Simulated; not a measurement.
Input file for the program: U-CCSD(T)/cc-pVDZ on CH7BO (SMILES BC.O), a point of a bond scan (R = 1.305 Å).

Input:
```yaml
crystal:
  periodic: [false, false, false]
  atoms:
    - {symbol: B, position_ang: [0.67230456, -0.24457985, -0.23167680]}
    - {symbol: H, position_ang: [1.31794256, -0.97935270, 0.46836764]}
    - {symbol: H, position_ang: [1.32603407, 0.52453290, -0.89494853]}
    - {symbol: C, position_ang: [-0.64248602, -0.83071409, -0.90081973]}
    - {symbol: H, position_ang: [-1.27088099, -0.07313833, -1.38419895]}
    - {symbol: H, position_ang: [-1.26912320, -1.39563636, -0.20494978]}
    - {symbol: H, position_ang: [-0.34904936, -1.52575781, -1.69518252]}
    - {symbol: O, position_ang: [0.04800893, 0.85380800, 1.02715023]}
    - {symbol: H, position_ang: [-0.62814186, 1.80734990, 0.44649987]}
    - {symbol: H, position_ang: [0.80724234, 1.26593675, 1.45997373]}
basis:
  gaussian:
    orbitals: cc-pVDZ
correlation: {method: ccsd_t, electrons: outside_noble_gas}
scf: {omitted_lower_state_checks: [cluster_reference]}
magnetization: {spin_polarized: true, initial_magnetization: 0}
```

The log:

```
WARN dft: RAYON_NUM_THREADS=1 ignored (pool sized by the plan → 1); use --threads N
Functional definition: HF
these checks for a lower state are left out or cut short: cluster_reference
integrals: 0.09 GiB planned
693 factors; integrals over basis functions are off by at most 9.2e-4 eV
mean field: 0.19 GiB planned
mean field evaluation 1: about -3845.0077 eV, gradient 2.3e1 eV
mean field evaluation 2: about -3845.1062 eV, gradient 2.3e1 eV
mean field evaluation 4: about -3848.0173 eV, gradient 2.7e0 eV
mean field evaluation 8: about -3848.0740 eV, gradient 4.9e-4 eV
mean field evaluation 16: about -3845.5541 eV, gradient 1.2e1 eV
mean field -3848.07395265 eV, -141.4141094418 hartree, gradient 8.5e-6 eV, S^2 0.000000; 2 other end points of the search recorded, 0 dependent functions left out
3 core orbitals not correlated
reference -3848.07395265 eV, -141.4141094418 hartree; 10, 10 occupied and 64, 64 virtual orbitals, 693 factors
second order -12.69702835 eV of doubles, -0.00000000 eV of singles
coupled cluster: 0.40 GiB planned
cycle   1  -13.39114119 eV  change   -6.9e-1 eV  update   8.0e-2
cycle   2  -13.78503035 eV  change   -3.9e-1 eV  update   2.5e-2
cycle   3  -13.86620065 eV  change   -8.1e-2 eV  update   1.1e-2
cycle   4  -13.86623384 eV  change   -3.3e-5 eV  update   3.1e-3
cycle   5  -13.86659822 eV  change   -3.6e-4 eV  update   1.4e-3
cycle   6  -13.86655821 eV  change    4.0e-5 eV  update   6.0e-4
cycle   7  -13.86644892 eV  change    1.1e-4 eV  update   2.9e-4
cycle   8  -13.86649698 eV  change   -4.8e-5 eV  update   1.1e-4
cycle   9  -13.86649708 eV  change   -1.0e-7 eV  update   4.0e-5
cycle  10  -13.86647846 eV  change    1.9e-5 eV  update   1.8e-5
perturbative correction -0.34290799 eV, -0.0126016363 hartree
Total energy: -3862.28333911 eV, -141.9362947626 hartree
Checks for a lower state left out: cluster_reference
```

Self-consistency was reached.

Cost: around 8 core-seconds (rough).
